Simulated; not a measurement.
Q: Charge is removed step by step from the 1s level of K11+, starting from [He] 2s2 2p4. Calculated with a radial shooting solver on a logarithmic mesh with Libxc functionals: non-relativistic Kohn-Sham, SCAN, spin-unpolarised, spherical densities, point nucleus; meta-GGA in the generalised Kohn-Sham scheme. At the starting occupation the eigenvalue is -3899.8 eV. Estimate the energy to remove one whole electron from this level, the eigenvalue at the end, and how far E(n) bends from a straight line.

A: Delta-SCF 4023.5 eV; final eigenvalue -4145.5 eV; the deviation from the straight line is -30.767 eV at 0.5 electron removed, the largest on the grid computed. Slater's transition state (half an electron removed) gives 4023.9 eV. Integrating minus the eigenvalue over the occupation (Janak's theorem) gives 4023.5 eV. The mean slope of the eigenvalue, de/dn, is 246 eV per electron.

Cost: 9 timed runs behind this took 0.03 to 0.05 s of wall time each (median 0.05 s), on one thread (processor not recorded).
